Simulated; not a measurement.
Values are calculated unless marked as measured or tabulated.
All-electron atom: Np V in [Rn] 5f3 (the NIST ground configuration). Code: a radial shooting solver on a logarithmic mesh with Libxc functionals. Model: scalar-relativistic Kohn-Sham, PBEsol, spin-unpolarised, spherical densities, point nucleus.

Unscreened Slater integrals over Kohn-Sham orbitals (hartree).

| integral | value |
|---|---|
| F0(5f,5f) | 0.71300 |
| F2(5f,5f) | 0.35727 |
| F4(5f,5f) | 0.23337 |
| F6(5f,5f) | 0.17124 |
| F0(5f,6p) | 0.59040 |
| F2(5f,6p) | 0.27205 |
| G2(5f,6p) | 0.18538 |
| G4(5f,6p) | 0.13731 |
| F0(5f,6s) | 0.66567 |
| G3(5f,6s) | 0.21881 |
| F0(5f,5d) | 0.83379 |
| F2(5f,5d) | 0.39397 |
| F4(5f,5d) | 0.25281 |
| G1(5f,5d) | 0.46437 |
| G3(5f,5d) | 0.28674 |
| G5(5f,5d) | 0.20453 |
| F0(6p,6p) | 0.53129 |
| F2(6p,6p) | 0.29283 |
| F0(6p,6s) | 0.57484 |
| G1(6p,6s) | 0.36209 |
| F0(6p,5d) | 0.64369 |
| F2(6p,5d) | 0.22016 |
| G1(6p,5d) | 0.065604 |
| G3(6p,5d) | 0.062972 |
| F0(6s,6s) | 0.63782 |
| F0(6s,5d) | 0.74810 |
| G2(6s,5d) | 0.13131 |
| F0(5d,5d) | 1.0468 |
| F2(5d,5d) | 0.55509 |
| F4(5d,5d) | 0.37834 |

Derived for the open shells (J is the average intra-shell exchange parameter used in DFT+U). 5f: F4/F2 = 0.653, F6/F2 = 0.479, J = (286 F2 + 195 F4 + 250 F6)/6435 = 0.02960 hartree.

Cost: the calculation behind this took 0.15 s of wall time on one thread (processor not recorded).
